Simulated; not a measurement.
Ionisation ladder of fermium, from Fm to Fm21+. Each ion is in the ground configuration listed by NIST, and IE = E(next ion) - E(this ion). Method: scalar-relativistic Kohn-Sham, PBEsol, spin-polarised, spherical densities, finite nucleus; open shells are filled with parallel spins first (spin-orbit coupling, left out, can overturn this in heavy ions); Fermi nuclear charge, rms radius 5.89 fm (estimated from 0.836 A^(1/3) + 0.57 fm); computed with a radial shooting solver on a logarithmic mesh with Libxc functionals.

\begin{tabular}{lrrrrrrrrr}
species & configuration & E (hartree) & IE, Delta-SCF (eV) & -e(HOMO) (eV) & HOMO & <r> HOMO (bohr) & IE, NIST (eV) & kind & error (eV) \\ \hline
Fm & [Rn] 5f12 7s2 & -34684.7405 & 6.456 & 4.026 & 7s down & 3.86 & 6.5 & semi-emp. & -0.044 \\
Fm+ & [Rn] 5f12 7s1 & -34684.5033 & 12.785 & 9.959 & 7s up & 3.45 & 12.4 & semi-emp. & +0.385 \\
Fm2+ & [Rn] 5f12 & -34684.0335 & 26.436 & 19.129 & 5f down & 1.11 & 23.2 & semi-emp. & +3.236 \\
Fm3+ & [Rn] 5f11 & -34683.0619 & 42.005 & 33.926 & 5f down & 1.07 & 39.3 & semi-emp. & +2.705 \\
Fm4+ & [Rn] 5f10 & -34681.5183 & 58.912 & 50.205 & 5f down & 1.03 & 55 & theory & +3.912 \\
Fm5+ & [Rn] 5f9 & -34679.3533 & 76.953 & 67.707 & 5f down & 0.998 & 74 & theory & +2.953 \\
Fm6+ & [Rn] 5f8 & -34676.5253 & 95.991 & 86.269 & 5f down & 0.971 & 93 & theory & +2.991 \\
Fm7+ & [Rn] 5f7 & -34672.9977 & 121.29 & 110.90 & 5f up & 0.937 & 120 & theory & +1.3 \\
Fm8+ & [Rn] 5f6 & -34668.5403 & 142.56 & 131.75 & 5f up & 0.916 & 136 & theory & +6.6 \\
Fm9+ & [Rn] 5f5 & -34663.3014 & 164.61 & 150.54 & 6p down & 1.34 & 162 & theory & +2.6 \\
Fm10+ & [Rn] 5f4 & -34657.2523 & 157.56 & 169.48 & 6p down & 1.31 & 185 & theory & -27.4 \\
Fm11+ & [Hg] 5f7 6p2 & -34651.4622 & 195.59 & 183.70 & 6p up & 1.31 & 209 & theory & -13.4 \\
Fm12+ & [Hg] 5f6 6p2 & -34644.2746 & 219.09 & 202.87 & 6p up & 1.28 & 237 & theory & -17.9 \\
Fm13+ & [Hg] 5f5 6p2 & -34636.2233 & 231.05 & 222.55 & 6p up & 1.26 & 257 & theory & -25.9 \\
Fm14+ & [Hg] 5f5 6p1 & -34627.7322 & 248.46 & 239.94 & 6p up & 1.24 & 276 & theory & -27.5 \\
Fm15+ & [Hg] 5f5 & -34618.6015 & 284.19 & 271.55 & 5f up & 0.849 & 300 & theory & -15.8 \\
Fm16+ & [Hg] 5f4 & -34608.1579 & 309.93 & 297.00 & 5f up & 0.835 & 326 & theory & -16.1 \\
Fm17+ & [Hg] 5f3 & -34596.7681 & 336.27 & 323.05 & 5f up & 0.821 & 351 & theory & -14.7 \\
Fm18+ & [Hg] 5f2 & -34584.4105 & 363.18 & 349.69 & 5f up & 0.808 & 377 & theory & -13.8 \\
Fm19+ & [Hg] 5f1 & -34571.0640 & 390.62 & 376.88 & 5f up & 0.795 & 402 & theory & -11.4 \\
Fm20+ & [Hg] & -34556.7089 & 436.05 & 425.82 & 6s & 1.02 & 430 & theory & +6.1 \\
Fm21+ & [Xe] 4f14 5d10 6s1 & -34540.6842 & 459.31 & 448.96 & 6s up & 1.01 & 453 & theory & +6.3 \\
\end{tabular}

Reference values: NIST Atomic Spectra Database (exp. = measured, semi-emp. = semi-empirical, theory = theoretical value adopted there). The ionisation energy per charge of the ion left behind rises most, in proportion, at Fm2+ ([Rn] 5f12), from 6.392 to 8.812 eV. Against the entries that are not theoretical the mean signed error is +5.8 % and the largest +13.9 %. Open shells are spherical and high-spin; term and fine-structure splittings are not resolved. Spin-orbit splitting is averaged out at the scalar-relativistic level. Where the value falls from one ion to the next, the NIST configurations are not the lowest of this model.

Cost: 23 timed runs behind this took 0.3 to 0.39 s of wall time each (median 0.33 s), on one thread (processor not recorded).
